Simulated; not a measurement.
Results of a calculation; reference values are marked as such.
Neutral dubnium inside a hard spherical wall (all orbitals vanish at R), configuration held at [Rn] 5f14 6d3 7s2 and not refilled when levels cross. Code: a radial shooting solver on a logarithmic mesh with Libxc functionals. Model: scalar-relativistic Kohn-Sham, LDA (Slater exchange, VWN5 correlation), spin-polarised, spherical densities, finite nucleus; open shells are filled with parallel spins first (spin-orbit coupling, left out, can overturn this in heavy ions); Fermi nuclear charge, rms radius 5.96 fm (estimated from 0.836 A^(1/3) + 0.57 fm). Eigenvalues in eV for spin up, with the zero of energy where the potential of the charges vanishes at infinity; a dash marks a level that is unbound or too diffuse for the functional's potential to be trusted. A positive occupied level is held by the wall or, in an anion where self-interaction has pushed it up, behind a barrier. The pressure on the wall is -dE/dV.

R (bohr)  E (hartree)  kinetic (hartree)    e(6p)    e(5f)   e(7s)   e(6d)  e(7p, empty)  e(7d, empty)  pressure (GPa)
free      -39429.6503          49606.051  -37.393  -23.485  -7.000  -3.602        -1.462             -               0
15        -39429.6503          49606.051  -37.393  -23.484  -7.000  -3.602        -1.457         1.299        < 0.0001
12        -39429.6502          49606.052  -37.387  -23.479  -6.995  -3.597        -1.426         1.959        0.000876
10        -39429.6498          49606.056  -37.350  -23.441  -6.969  -3.565        -1.312         2.914          0.0133
7         -39429.6332          49606.186  -36.706  -22.771  -6.462  -3.000        -0.070         7.418           0.974
6         -39429.5935          49606.437  -35.781  -21.797  -5.629  -2.157         1.604        11.613            4.46
4         -39428.9495          49609.448  -29.645  -15.063   2.874   4.556        16.449        38.674             139
3         -39426.5353          49619.796  -19.255   -3.289  26.009  18.866        51.985        89.814            1360
2         -39406.6641          49698.802   30.591   43.987  155.76  89.570        219.81        294.90           32100
1.5       -39342.1668          49929.565   156.93   131.77  449.76  255.25        564.67        679.42          273000

Timing: 10 timed runs behind this needed 0.32 to 0.38 s of wall time each (median 0.35 s), on one thread (processor not recorded).
